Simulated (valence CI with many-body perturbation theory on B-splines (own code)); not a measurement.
Results of a calculation; reference values are marked as such.
## Rf21+: magnetic and hyperfine properties of the levels

Method: valence CI with perturbative core correlation (CI+MBPT): five valence electrons over a frozen Dirac-Fock core [Xe] 4f14 5d10, radial functions for each j: 7 s, 7 p, 7 d, 7 f, 4 g, 2 h, with the one-electron correlation potential Σ1 (screened to all orders), the two-electron term Σ2, the three-electron term Σ3, Breit, model QED; selected single and double excitations, second order for the rest, scaled by the run's own slope (own B-spline code, finite nucleus).

No measured spectrum was set against this ion. As an estimate, terms of the open shell hold to a few per cent of their energy, and close levels can change places. Among the levels kept, up to 1100 cm⁻¹ of a level comes from second order outside the variational space, and about a tenth of that is noise between levels of different J, which matters for small intervals. The start configuration was taken from a lighter ion of the sequence.

A/g_I is the dipole constant over the nuclear g factor μ/I (μ in nuclear magnetons, uniformly magnetised nucleus), B/Q the quadrupole constant per barn. Both hold the static response of the core; the bare values leave it out. Large factors of s and p1/2 electrons are usually good to 5 to 10 %; those of open d and f shells near neutrality can be off by tens of per cent, and small factors of p3/2, d and f electrons come from cancelling terms and can be off by a factor of two or in sign, in half-filled shells by more. B is blank for J = 1/2, where it vanishes, and for nearly pure S terms. Energies count from the lowest level.

Levels are named by their leading jj configuration (3d3/2^4 stands for four electrons in 3d with j = 3/2), which in mixed levels can hold well under half, so a name can repeat and another be missing. Letters in brackets count levels of one name in rising energy.

| Level | E (cm⁻¹) | g | A/g_I (MHz) | A/g_I bare | B/Q (MHz/b) | B/Q bare |
| --- | --- | --- | --- | --- | --- | --- |
| (5f5/2^3 6s^2) J=9/2 | 0.0 | 0.794 | 2710 | 2730 | 785 | 662 |
| (5f5/2^3 6s^2) J=3/2 | 20166 | 0.770 | 2240 | 2200 | -404 | -364 |
| (5f5/2^2 5f7/2 6s^2) J=11/2 [a] | 30317 | 0.976 | 2200 | 2530 | 1680 | 1180 |
| (5f5/2^3 6s^2) J=5/2 | 33476 | 0.777 | 2820 | 2700 | 772 | 605 |
| (5f5/2^2 5f7/2 6s^2) J=9/2 [a] | 43006 | 1.008 | 2210 | 2740 | -1620 | -1270 |
| (5f5/2^2 5f7/2 6s^2) J=13/2 | 47596 | 1.041 | 2080 | 2640 | 4140 | 2910 |
| (5f5/2^2 5f7/2 6s^2) J=3/2 [a] | 49039 | 1.354 | 1140 | 2270 | -1310 | -1100 |
| (5f5/2^2 5f7/2 6s^2) J=5/2 [a] | 49208 | 0.971 | 2170 | 2370 | -3190 | -2430 |
| (5f5/2^2 5f7/2 6s^2) J=7/2 [a] | 51341 | 1.009 | 2220 | 2720 | -3530 | -2670 |
| (5f5/2^2 5f7/2 6s^2) J=7/2 [b] | 58943 | 1.066 | 1950 | 2330 | 1950 | 1340 |
| (5f5/2^2 5f7/2 6s^2) J=15/2 | 58995 | 1.069 | 1970 | 2680 | 7240 | 5070 |
| (5f5/2^2 5f7/2 6s^2) J=3/2 [b] | 66800 | 1.059 | 2090 | 2790 | 846 | 747 |
| (5f5/2^2 5f7/2 6s^2) J=1/2 | 66882 | 0.279 | 4400 | 4810 |  |  |
| (5f5/2^2 5f7/2 6s^2) J=11/2 [b] | 67103 | 1.065 | 1930 | 2480 | 2720 | 1770 |
| (5f5/2^2 5f7/2 6s^2) J=5/2 [b] | 67112 | 1.136 | 1980 | 2810 | 3000 | 2280 |
| (5f5/2^2 5f7/2 6s^2) J=9/2 [b] | 71206 | 1.135 | 1800 | 2470 | 2460 | 1620 |
| (5f5/2 5f7/2^2 6s^2) J=13/2 [a] | 72833 | 1.012 | 2160 | 2380 | 4600 | 3410 |
| (5f5/2 5f7/2^2 6s^2) J=9/2 [a] | 82362 | 1.073 | 2030 | 2600 | -2050 | -1490 |
| (5f5/2 5f7/2^2 6s^2) J=15/2 | 84519 | 1.068 | 1960 | 2400 | 6970 | 4990 |
| (5f5/2 5f7/2^2 6s^2) J=7/2 [a] | 84546 | 1.054 | 1950 | 2210 | -3120 | -2300 |
| (5f5/2 5f7/2^2 6s^2) J=11/2 [a] | 86873 | 1.071 | 1900 | 2230 | 1410 | 922 |
| (5f5/2 5f7/2^2 6s^2) J=3/2 [a] | 87800 | 1.247 | 1500 | 1870 | -518 | -304 |
| (5f5/2 5f7/2^2 6s^2) J=5/2 [a] | 94478 | 1.182 | 1920 | 2520 | -3590 | -2680 |
| (5f5/2 5f7/2^2 6s^2) J=9/2 [b] | 97255 | 1.048 | 2060 | 2250 | 2810 | 2070 |
| (5f5/2 5f7/2^2 6s^2) J=7/2 [b] | 97925 | 1.345 | 1230 | 2410 | 6010 | 4250 |
| (5f5/2 5f7/2^2 6s^2) J=1/2 | 99242 | 0.380 | 6460 | 6050 |  |  |
| (5f5/2 5f7/2^2 6s^2) J=11/2 [b] | 99589 | 1.118 | 1890 | 2550 | 859 | 550 |
| (5f5/2 5f7/2^2 6s^2) J=13/2 [b] | 103430 | 1.059 | 2110 | 2610 | 4360 | 3280 |
| (5f5/2 5f7/2^2 6s^2) J=3/2 [b] | 105460 | 1.014 | 1740 | 2170 | 3080 | 2210 |
| (5f5/2 5f7/2^2 6s^2) J=17/2 | 106810 | 1.057 | 1990 | 2430 | 11800 | 8600 |
| (5f5/2 5f7/2^2 6s^2) J=5/2 [b] | 110640 | 1.005 | 2530 | 3140 | -222 | -116 |
| (5f7/2^3 6s^2) J=15/2 | 118010 | 1.065 | 1940 | 2130 | 6480 | 4770 |
| (5f7/2^3 6s^2) J=9/2 | 118710 | 1.127 | 2010 | 2520 | -1010 | -701 |
| (5f5/2 5f7/2^2 6s^2) J=7/2 [c] | 124720 | 1.023 | 1960 | 1700 | 8760 | 6470 |
| (5f5/2 5f7/2^2 6s^2) J=7/2 [d] | 128700 | 1.090 | 1420 | 2210 | 2040 | 1470 |
| (5f5/2^4 6s) J=7/2 | 130590 | 0.537 | -96400 | -92200 | -2560 | -1860 |
| (5f5/2 5f7/2^2 6s^2) J=9/2 [c] | 131500 | 1.074 | 1980 | 2460 | 1220 | 1050 |
| (5f7/2^3 6s^2) J=3/2 | 132860 | 1.080 | 1830 | 2030 | -3800 | -2740 |
| (5f7/2^3 6s^2) J=11/2 | 133140 | 1.104 | 1790 | 2150 | 1310 | 994 |
| (5f7/2^3 6s^2) J=5/2 | 140580 | 1.121 | 1840 | 2570 | 5590 | 3990 |

Timing: the calculation behind this needed 29 min on one thread of Intel Xeon at 2.3 GHz. The host was shared with other jobs, which can slow a run.
